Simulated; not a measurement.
Reactions of C$_{2}$H$_{5}$BF$_{2}$Si, SMILES `B[SiH]1C(F)C1F`.

Computed with an electronic-structure code on PBE0-D4/def2-TZVP structures; ΔE is electronic, products minus reactants. CCSD(T)/CBS adds triple-zeta CCSD(T) − MP2 to the extrapolated MP2 energy (def2 sets, frozen cores). This one scheme is used for every species, atoms too. DFT in def2-TZVPP. No spin–orbit coupling; open shells (•) take unrestricted orbitals. Spin–orbit coupling would lower the free atoms: a little for B, C, F, Si. For Ge outer-core shells are correlated without core-valence functions, so the limit isn't a true one: a few kJ/mol of doubt a bond, and 10 to 20 or more in all where bonds break to atoms. Scalar relativity is left out up to krypton. One conformer a species, not always the lowest.

```
                                                                                 reaction  PBE0-D4 (eV)  r2SCAN-D4 (eV)  ωB97M-V (eV)  CCSD/CBS(def2) (eV)
     `B[SiH]1[C@@H](F)[C@@H]1F` + `[NH2][GeH3]` → `B[NH][GeH3]` + `F[C@H]1[SiH2][C@@H]1F`         -1.45           -1.42         -1.58                -1.55
  `B[SiH]1[C@@H](F)[C@@H]1F` + `C=C([SiH3])S` → `BSC(=C)[SiH3]` + `F[C@H]1[SiH2][C@@H]1F`         -1.06           -1.03         -1.14                -1.11
`B[SiH]1[C@@H](F)[C@@H]1F` + `N=C(O)[SiH3]` → `B/N=C(/O)[SiH3]` + `F[C@H]1[SiH2][C@@H]1F`         -1.12           -1.12         -1.18                -1.12
                              `B[SiH]1[C@@H](F)[C@@H]1F` + H₂ → `B[Si@@H]1C[C@H]1F` + H–F         -1.27           -1.20         -1.22                -1.38
                          `B[SiH]1[C@@H](F)[C@@H]1F` + H₂ → `F[C@H]1[SiH2][C@@H]1F` + BH₃         -0.02            0.04         -0.17                -0.21
                `B[SiH]1[C@@H](F)[C@@H]1F` + `N=C=O` → `BN=C=O` + `F[C@H]1[SiH2][C@@H]1F`         -1.09           -1.06         -1.19                -1.18
       `B[SiH]1[C@@H](F)[C@@H]1F` + `[SH][GeH3]` → `B[S][GeH3]` + `F[C@H]1[SiH2][C@@H]1F`         -0.94           -0.92         -1.02                -1.00
                               `B[SiH]1[C@@H](F)[C@@H]1F` → B• + 2 C• + 2 F• + 5 H• + Si•         41.13           41.22         40.94                39.88
```

**Question.** Give the CCSD(T)/CBS values in the same order. (Estimate.)

**Answer.** The calculation gave: -1.53, -1.11, -1.11, -1.36, -0.13, -1.13, -1.00, 40.60 eV.

Largest T1 diagnostic: 0.018, for `N=C=O`.

Wall times of runs on species here (2 to 12 atoms): PBE0-D4/def2-TZVPP single point (16 runs), 0.05 to 4.3 s each; r2SCAN-D4/def2-TZVPP single point (16 runs), 0.2 to 7.5 s each; B97M-V/def2-TZVPP single point (13 runs), 0.15 to 14 s each; PBE0-D4/def2-TZVP relaxation (16 runs), 0.15 to 97 s each; CCSD(T)/def2-TZVPP single point (16 runs), 0.1 s to 3.7 min each; PBE0-D4/def2-TZVP vibrational analysis (13 runs), 0.15 s to 3.2 min each. They ran on 2 to 4 threads of various AMD EPYC, Arm Neoverse and Intel Xeon processors (where recorded). Some hosts were shared with other jobs. The program was a development build.
